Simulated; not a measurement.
Results of a calculation; reference values are marked as such.
Ionisation ladder of americium, from Am to Am21+. Each ion is in the ground configuration listed by NIST, and IE = E(next ion) - E(this ion). Level of theory: non-relativistic Kohn-Sham, LDA (Slater exchange, Perdew-Wang correlation), spin-unpolarised, spherical densities, point nucleus; relativity is left out, which matters for an element this heavy (a radial shooting solver on a logarithmic mesh with Libxc functionals).

| species | configuration | E (hartree) | IE, Delta-SCF (eV) | -e(HOMO) (eV) | HOMO | IE, NIST (eV) | kind | error (eV) |
|---|---|---|---|---|---|---|---|---|
| Am | [Rn] 5f7 7s2 | -27689.6443 | 5.552 | 3.357 | 7s | 5.974 | exp. | -0.422 |
| Am+ | [Rn] 5f7 7s1 | -27689.4403 | 10.174 | 7.834 | 7s | 11.7 | semi-emp. | -1.526 |
| Am2+ | [Rn] 5f7 | -27689.0664 | 29.062 | 21.795 | 5f | 21.7 | semi-emp. | +7.362 |
| Am3+ | [Rn] 5f6 | -27687.9984 | 44.538 | 36.575 | 5f | 36.8 | semi-emp. | +7.738 |
| Am4+ | [Rn] 5f5 | -27686.3617 | 61.263 | 52.707 | 5f | 50 | theory | +11.263 |
| Am5+ | [Rn] 5f4 | -27684.1103 | 79.084 | 70.001 | 5f | 68 | theory | +11.184 |
| Am6+ | [Rn] 5f3 | -27681.2040 | 95.331 | 88.332 | 5f | 95 | theory | +0.331 |
| Am7+ | [Hg] 5f3 6p5 | -27677.7007 | 109.26 | 102.24 | 6p | 110 | theory | -0.7 |
| Am8+ | [Hg] 5f3 6p4 | -27673.6856 | 123.52 | 116.33 | 6p | 125 | theory | -1.5 |
| Am9+ | [Hg] 5f3 6p3 | -27669.1465 | 138.08 | 130.75 | 6p | 141 | theory | -2.9 |
| Am10+ | [Hg] 5f3 6p2 | -27664.0721 | 163.37 | 145.46 | 6p | 163 | theory | +0.4 |
| Am11+ | [Hg] 5f2 6p2 | -27658.0684 | 185.33 | 162.67 | 6p | 184 | theory | +1.3 |
| Am12+ | [Hg] 5f1 6p2 | -27651.2577 | 208.02 | 180.42 | 6p | 206 | theory | +2.0 |
| Am13+ | [Hg] 6p2 | -27643.6130 | 206.69 | 198.66 | 6p | 225 | theory | -18.3 |
| Am14+ | [Hg] 6p1 | -27636.0174 | 222.84 | 214.74 | 6p | 242 | theory | -19.2 |
| Am15+ | [Hg] | -27627.8281 | 261.42 | 252.84 | 6s | 284 | theory | -22.6 |
| Am16+ | [Xe] 4f14 5d10 6s1 | -27618.2212 | 278.48 | 269.98 | 6s | 305 | theory | -26.5 |
| Am17+ | [Xe] 4f14 5d10 | -27607.9874 | 432.74 | 418.44 | 5d | 424 | theory | +8.7 |
| Am18+ | [Xe] 4f14 5d9 | -27592.0847 | 461.61 | 447.10 | 5d | 451 | theory | +10.6 |
| Am19+ | [Xe] 4f14 5d8 | -27575.1209 | 490.90 | 476.19 | 5d | 481 | theory | +9.9 |
| Am20+ | [Xe] 4f14 5d7 | -27557.0805 | 520.61 | 505.69 | 5d | 511 | theory | +9.6 |
| Am21+ | [Xe] 4f14 5d6 | -27537.9483 | 550.73 | 535.60 | 5d | 541 | theory | +9.7 |

Reference values: NIST Atomic Spectra Database (exp. = measured, semi-emp. = semi-empirical, theory = theoretical value adopted there). Errors are taken from the NIST values before rounding. The ionisation energy per charge of the ion left behind rises most, in proportion, at Am2+ ([Rn] 5f7), from 5.087 to 9.687 eV. Against the entries that are not theoretical the mean signed error is +8.7 % and the largest +33.9 %. Relativity is left out here, which matters for elements this heavy. Spin polarisation and multiplet splitting are left out, so open shells lie too high by an amount that depends on their filling. Where the value falls from one ion to the next, the NIST configurations are not the lowest of this model.

Beside tabulated values, note that spin-unpolarised runs miss the spin-polarisation part of the exchange energy of open shells.

Cost: 23 timed runs behind this took 0.1 to 2.5 s of wall time each (median 0.12 s), on one thread (processor not recorded).
